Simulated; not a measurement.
`F[C@H]1N[Si@@H]1[AlH2]` + `[SiH3][AlH][SH]` → `[AlH2][S][AlH][SiH3]` + `FC1N[SiH2]1` at 700 K and 1 bar (cleavage of the Al–Si bond).

Program: an electronic-structure code. Geometries: PBE0-D4/def2-TZVP. ΔE: electronic, gas phase. CCSD(T)/CBS is the MP2 limit (def2-TZVPP, def2-QZVPP) plus CCSD(T) − MP2 in def2-TZVPP, frozen cores. Each species was taken in one conformer, which may not be the lowest. Close contacts that the SMILES don't draw, and that count in the energies: H···Al 2.01 Å in `[AlH2][S][AlH][SiH3]`.

```
                 species  CCSD(T)/CBS energy (Eh)  H − E (kJ/mol)  S (J/(mol·K))
`F[C@H]1N[Si@@H]1[AlH2]`               -726.58426           231.8          478.0
       `[SiH3][AlH][SH]`               -931.90162           176.3          443.9
  `[AlH2][S][AlH][SiH3]`              -1174.55075           214.8          501.6
           `FC1N[SiH2]1`               -483.98117           192.7          379.0
```

H − E and S are ideal-gas, rigid-rotor, harmonic terms from PBE0-D4/def2-TZVP, for one conformer and one mirror image of each species. 1 Eh = 2625.50 kJ/mol, R = 8.31446 J/(mol·K).

By hand: ΔE, ΔH, ΔS and ΔG.

ΔE = (-1174.55075) + (-483.98117) − (-726.58426) − (-931.90162) = -0.04604 Eh = -120.9 kJ/mol. Δ(H − E) = 214.8 + 192.7 − 231.8 − 176.3 = -0.6, so ΔH = -121.5 kJ/mol. ΔS = 501.6 + 379.0 − 478.0 − 443.9 = -41.3 J/(mol·K). ΔG = -121.5 − 700 × (-41.3)/1000 = -92.6 kJ/mol.

By hand: the equilibrium constant, and the temperature at which ΔG would vanish if ΔH and ΔS stayed fixed.

log₁₀ K = −ΔG/(RT ln 10) = 6.9. ΔG = 0 at ΔH/ΔS = 2942 K, far beyond where these terms or the molecules hold.

ΔH outweighs TΔS. A doubt of 5 kJ/mol in ΔE shifts log₁₀ K by 0.4 here. Other conformers and mirror images would add mixing entropy, several J/(mol·K) or more a flexible species. Modes under 60 cm⁻¹, often nearly free rotors, make the harmonic entropy too high. These are equilibria of isolated gas molecules and say nothing of rates. Largest T1 diagnostic: 0.015 (customary marks: 0.02 for closed shells, 0.045 for open ones).

Wall times of runs on species here (8 to 10 atoms): PBE0-D4/def2-TZVPP single point (4 runs), 2.2 to 8.5 s each; MP2/def2-QZVPP single point (4 runs), 12 to 48 s each; PBE0-D4/def2-TZVP relaxation (4 runs), 15 s to 2.3 min each; CCSD(T)/def2-TZVPP single point (4 runs), 26 s to 10 min each; PBE0-D4/def2-TZVP vibrational analysis (4 runs), 68 s to 4.4 min each. They ran on 2 to 4 threads of Arm Neoverse V1 or Arm Neoverse V2 (where recorded). Some hosts were shared, and the program was a development build.
